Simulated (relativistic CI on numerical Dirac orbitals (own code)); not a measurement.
Calculated levels, Rf LXXVI

Calculated at this level of theory: Dirac-Coulomb-Breit CI, orbitals from a KLI potential per configuration, a model potential for QED, unscaled Slater integrals (own radial code, finite nucleus).

CI space (outside the closed core [Ar]): 3d¹⁰4s, 3d¹⁰4p, 3d¹⁰4d, 3d¹⁰4f, 3d¹⁰5s, 3d¹⁰5p, 3d¹⁰5d, 3d¹⁰5f, 3d¹⁰5g, 3d⁹4s², 3d⁹4p², 3d⁸4s4p², 3d¹⁰6s, 3d⁹4p4d, 3d¹⁰6p, 3d⁹4s4p. Levels of other configurations are missing.

The lowest level is 3d¹⁰4s ²S1/2, with 100 % of that term; Hund's rules for 3d¹⁰4s give ²S with J = 1/2, in agreement.

```
No.  Configuration  Term    J   E (Ry)    %  Next component (%)  Landé g               jj configuration (%)
  1         3d¹⁰4s    ²S  1/2    0.000  100                        1.984                           4s (100)
  2         3d¹⁰4p   ²P°  1/2   13.509  100                        0.647                        4p1/2 (100)
  3         3d¹⁰4p   ²P°  3/2   60.304  100                        1.321                        4p3/2 (100)
  4         3d¹⁰4d    ²D  3/2   79.092  100                        0.787                        4d3/2 (100)
  5         3d¹⁰4d    ²D  5/2   88.072  100                        1.188                        4d5/2 (100)
  6         3d¹⁰4f   ²F°  5/2  107.345  100                        0.846                        4f5/2 (100)
  7         3d¹⁰4f   ²F°  7/2  110.174  100                        1.132                        4f7/2 (100)
  8         3d¹⁰5s    ²S  1/2  192.304  100                        1.991                           5s (100)
  9         3d¹⁰5p   ²P°  1/2  198.922  100                        0.655                        5p1/2 (100)
 10         3d¹⁰5p   ²P°  3/2  221.274  100                        1.326                        5p3/2 (100)
 11         3d¹⁰5d    ²D  3/2  230.391  100                        0.792                        5d3/2 (100)
 12         3d¹⁰5d    ²D  5/2  234.827  100                        1.193                        5d5/2 (100)
 13         3d¹⁰5f   ²F°  5/2  243.499  100                        0.850                        5f5/2 (100)
 14         3d¹⁰5f   ²F°  7/2  245.061  100                        1.136                        5f7/2 (100)
 15         3d¹⁰5g    ²G  7/2  249.874  100                        0.882                        5g7/2 (100)
 16         3d¹⁰5g    ²G  9/2  250.592  100                        1.105                        5g9/2 (100)
 17         3d⁹4s²    ²D  5/2  253.630  100                        1.176                      3d5/2^5 (100)
 18        3d⁹4s4p   ⁴D°  5/2  265.443   29              28 ⁴P°    1.247             3d5/2^5 4s 4p1/2 (100)
 19        3d⁹4s4p   ²F°  7/2  266.423   42              35 ⁴F°    1.219             3d5/2^5 4s 4p1/2 (100)
 20        3d⁹4s4p   ²F°  5/2  266.519   38              28 ²D°    1.125             3d5/2^5 4s 4p1/2 (100)
 21        3d⁹4s4p   ²P°  3/2  266.625   38              31 ²D°    1.121             3d5/2^5 4s 4p1/2 (100)
 22         3d⁹4s²    ²D  3/2  278.256  100                        0.773              3d3/2^3 3d5/2^6 (100)
 23         3d⁹4p²    ²D  5/2  280.652   37               18 ⁴D    1.177              3d5/2^5 4p1/2^2 (100)
 24         3d¹⁰6s    ²S  1/2  288.935  100                        1.995                           6s (100)
 25        3d⁹4s4p   ⁴F°  3/2  290.095   64              17 ²D°    0.612     3d3/2^3 3d5/2^6 4s 4p1/2 (100)
 26        3d⁹4s4p   ²F°  5/2  291.065   40              34 ⁴F°    0.993     3d3/2^3 3d5/2^6 4s 4p1/2 (100)
 27        3d⁹4s4p   ²P°  3/2  291.336   29              27 ²D°    1.082     3d3/2^3 3d5/2^6 4s 4p1/2 (100)
 28        3d⁹4s4p   ⁴D°  1/2  291.442   52              42 ²P°    0.410     3d3/2^3 3d5/2^6 4s 4p1/2 (100)
 29         3d¹⁰6p   ²P°  1/2  292.622  100                        0.658                        6p1/2 (100)
 30         3d¹⁰6p   ²P°  3/2  305.019  100                        1.329                        6p3/2 (100)
 31         3d⁹4p²    ²D  3/2  305.428   43               32 ⁴F    0.772      3d3/2^3 3d5/2^6 4p1/2^2 (100)
 32        3d⁹4s4p   ⁴F°  9/2  312.344  100                        1.314             3d5/2^5 4s 4p3/2 (100)
 33        3d⁹4s4p   ²D°  5/2  312.859   42              32 ⁴P°    1.308             3d5/2^5 4s 4p3/2 (100)
 34        3d⁹4s4p   ²D°  3/2  312.908   35              34 ²P°    1.219             3d5/2^5 4s 4p3/2 (100)
 35        3d⁹4s4p   ⁴D°  7/2  312.958   57              31 ²F°    1.298             3d5/2^5 4s 4p3/2 (100)
 36        3d⁹4s4p   ²P°  1/2  313.048   80              11 ⁴P°    0.779             3d5/2^5 4s 4p3/2 (100)
 37        3d⁹4s4p   ²F°  7/2  314.634   72              14 ⁴F°    1.173             3d5/2^5 4s 4p3/2 (100)
 38        3d⁹4s4p   ²P°  3/2  314.767   67              20 ²D°    1.193             3d5/2^5 4s 4p3/2 (100)
 39        3d⁹4s4p   ²D°  5/2  314.992   65              20 ²F°    1.146             3d5/2^5 4s 4p3/2 (100)
 40         3d⁹4p²    ⁴D  7/2  326.733   46               41 ⁴F    1.291          3d5/2^5 4p1/2 4p3/2 (100)
 41         3d⁹4p²    ²D  3/2  327.076   32               26 ⁴D    1.137          3d5/2^5 4p1/2 4p3/2 (100)
 42         3d⁹4p²    ²F  5/2  327.175   45               27 ⁴P    1.143          3d5/2^5 4p1/2 4p3/2 (100)
 43         3d⁹4p²    ²G  9/2  327.274   66               34 ⁴F    1.166          3d5/2^5 4p1/2 4p3/2 (100)
 44         3d⁹4p²    ²P  3/2  327.578   51               41 ²D    1.093          3d5/2^5 4p1/2 4p3/2 (100)
 45         3d⁹4p²    ²D  5/2  327.642   61               24 ⁴P    1.239          3d5/2^5 4p1/2 4p3/2 (100)
 46         3d⁹4p²    ²P  1/2  327.647   52               41 ²S    1.223          3d5/2^5 4p1/2 4p3/2 (100)
 47         3d⁹4p²    ²F  7/2  327.817   72               13 ⁴F    1.144          3d5/2^5 4p1/2 4p3/2 (100)
 48        3d⁹4s4p   ⁴P°  1/2  336.890   83              12 ⁴D°    2.235     3d3/2^3 3d5/2^6 4s 4p3/2 (100)
 49        3d⁹4s4p   ⁴D°  3/2  337.303   41              40 ⁴P°    1.344     3d3/2^3 3d5/2^6 4s 4p3/2 (100)
 50        3d⁹4s4p   ²F°  7/2  337.311   54              39 ⁴F°    1.180     3d3/2^3 3d5/2^6 4s 4p3/2 (100)
 51        3d⁹4s4p   ⁴D°  5/2  337.536   40              24 ⁴F°    1.204     3d3/2^3 3d5/2^6 4s 4p3/2 (100)
 52        3d⁹4s4p   ²P°  1/2  339.176   73              26 ⁴D°    0.468     3d3/2^3 3d5/2^6 4s 4p3/2 (100)
 53        3d⁹4s4p   ²F°  5/2  339.324   67              16 ²D°    0.938     3d3/2^3 3d5/2^6 4s 4p3/2 (100)
 54        3d⁹4s4p   ²D°  3/2  339.560   63              14 ²P°    0.859     3d3/2^3 3d5/2^6 4s 4p3/2 (100)
 55        3d⁹4p4d   ⁴P°  1/2  344.008   57              20 ⁴D°    1.797          3d5/2^5 4p1/2 4d3/2 (100)
 56        3d⁹4p4d   ⁴D°  3/2  344.326   36              20 ⁴P°    1.136          3d5/2^5 4p1/2 4d3/2 (100)
 57        3d⁹4p4d   ²H°  9/2  344.407   40              27 ⁴H°    0.984          3d5/2^5 4p1/2 4d3/2 (100)
 58        3d⁹4p4d   ⁴F°  5/2  344.711   32              19 ²D°    1.037          3d5/2^5 4p1/2 4d3/2 (100)
 59        3d⁹4p4d   ⁴G°  7/2  344.781   28              25 ²G°    1.006          3d5/2^5 4p1/2 4d3/2 (100)
 60        3d⁹4p4d   ²P°  3/2  346.573   32              23 ⁴P°    1.343          3d5/2^5 4p1/2 4d3/2 (100)
 61        3d⁹4p4d   ²F°  7/2  346.673   37              24 ²G°    1.069          3d5/2^5 4p1/2 4d3/2 (100)
 62        3d⁹4p4d   ²D°  5/2  347.033   32              19 ²F°    1.141          3d5/2^5 4p1/2 4d3/2 (100)
 63         3d⁹4p²    ⁴D  1/2  351.163   80               16 ²P    0.160  3d3/2^3 3d5/2^6 4p1/2 4p3/2 (100)
 64         3d⁹4p²    ⁴F  3/2  351.630   42               25 ⁴D    0.856  3d3/2^3 3d5/2^6 4p1/2 4p3/2 (100)
 65         3d⁹4p²    ⁴F  5/2  351.714   55               22 ²D    1.032  3d3/2^3 3d5/2^6 4p1/2 4p3/2 (100)
 66         3d⁹4p²    ²G  7/2  351.949   60               24 ²F    0.991  3d3/2^3 3d5/2^6 4p1/2 4p3/2 (100)
 67         3d⁹4p²    ²P  1/2  352.242   42               34 ⁴P    1.650  3d3/2^3 3d5/2^6 4p1/2 4p3/2 (100)
 68         3d⁹4p²    ²F  5/2  352.467   52               26 ²D    1.043  3d3/2^3 3d5/2^6 4p1/2 4p3/2 (100)
 69         3d⁹4p²    ²D  3/2  352.560   41               28 ²P    1.177  3d3/2^3 3d5/2^6 4p1/2 4p3/2 (100)
 70        3d⁹4p4d   ²P°  1/2  354.414   48              25 ⁴P°    1.337          3d5/2^5 4p1/2 4d5/2 (100)
```

Energies count from the lowest computed level; ° marks odd parity. Filled j subshells are mostly left out of the jj labels.

The mean weight of the leading LS term, summed over parents, in these 70 levels is 66 %, and that of the leading jj configuration (from the same eigenvectors) 100 %, so jj coupling describes them better and the LS labels are nominal.

At this charge energies of transitions that change n are usually good to better than 1 %, and those within a shell (Δn = 0) to a few per cent.

LS names give the leading component of a level, which can be under half, so a name can repeat, a term be missing and a line seem to break the LS rules.

The calculation behind this took 0.59 s of wall time on one thread (processor not recorded).
